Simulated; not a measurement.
Q: The nobelium ion No83+, 19 electrons, occupied as [Ar] 3d1. All-electron calculation, scalar-relativistic Kohn-Sham, r2SCAN, spin-polarised, spherical densities, finite nucleus; open shells are filled with parallel spins first (spin-orbit coupling, left out, can overturn this in heavy ions); meta-GGA in the generalised Kohn-Sham scheme; Fermi nuclear charge, rms radius 5.9 fm (estimated from 0.836 A^(1/3) + 0.57 fm). Program: a radial shooting solver on a logarithmic mesh with Libxc functionals. Some entries of the table are withheld. Estimate them.

orbital  occ.  eigenvalue (eV)  <r^2> (bohr^2)
1s up       1        -157749.0       0.0001926
1s down     1        -157748.9       0.0001926
2s up       1        -36746.90        0.002798
2s down     1        -36736.73        0.002797
2p up       3        -30778.85        0.002652
2p down     3        -30769.57        0.002650
3s up       1              (1)         0.01656
3s down     1              (2)         0.01658
3p up       3              (3)         0.01798
3p down     3              (4)         0.01800
3d up       1        -11553.12             (5)
3d down     0        -11535.70             (6)

A: 
(1) 3s up eigenvalue (eV): -14293.72
(2) 3s down eigenvalue (eV): -14279.48
(3) 3p up eigenvalue (eV): -12600.98
(4) 3p down eigenvalue (eV): -12587.54
(5) 3d up <r^2> (bohr^2): 0.01450
(6) 3d down <r^2> (bohr^2): 0.01452

Time and hardware: the calculation behind this took 0.12 s of wall time on one thread (processor not recorded).
